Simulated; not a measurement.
Consider the ligand exchange at the Si–O bond: `[SiH3]O[SiH](Br)O[SiH3]` + `CCSS` → `CCSS[SiH3]` + `O[SiH](Br)O[SiH3]`.

Program: an electronic-structure code. Geometries: PBE0-D4/def2-TZVP. ΔE: electronic, gas phase. CCSD(T)/CBS adds triple-zeta CCSD(T) − MP2 to the extrapolated MP2 energy (def2 sets, frozen cores). Functionals use def2-TZVPP. For Br outer-core shells are correlated without core-valence functions, which leaves a few kJ/mol of doubt a bond. Scalar relativity is left out up to krypton. One conformer a species, not always the lowest.

(1) Is it downhill or uphill in electronic energy at CCSD(T)/CBS, and by how much? (An estimate is asked.)

(2) What do these levels give: B2PLYP, CCSD/def2-TZVPP, CCSD(T)/def2-TZVPP, HF/def2-QZVPP, SCS-MP2/def2-QZVPP, CCSD/CBS(def2)? (An estimate is asked.)

Largest T1 diagnostic among the species: 0.011.

Results:

(1) Computed: Uphill: ΔE = +11.1 kcal/mol.

(2) The program gave: B2PLYP 11.9, CCSD/def2-TZVPP 12.7, CCSD(T)/def2-TZVPP 11.6, HF/def2-QZVPP 17.3, SCS-MP2/def2-QZVPP 12.3, CCSD/CBS(def2) 12.2 kcal/mol.

In def2-TZVPP, CCSD(T) changes the Hartree–Fock value by −5.1 kcal/mol (the triples alone add −1.1 kcal/mol) and MP2 changes it by −6.0 kcal/mol. From PBE to PBE0 (25 % exact exchange), in def2-TZVPP and without D4, ΔE moves by +1.3 kcal/mol.

Wall-clock times of runs on species here (10 to 13 atoms): PBE0-D4/def2-TZVPP single point (4 runs), 2 to 12 s each on 2 to 4 threads, plus one NVIDIA H100 GPU for one of the runs; PBE0-D4/def2-TZVP vibrational analysis (3 runs), 3 to 9.5 min each on 2 to 4 threads. They ran on various AMD EPYC, Arm Neoverse and Intel Xeon processors. The hosts and some GPUs were shared, so the times are rough. The program was a development build.
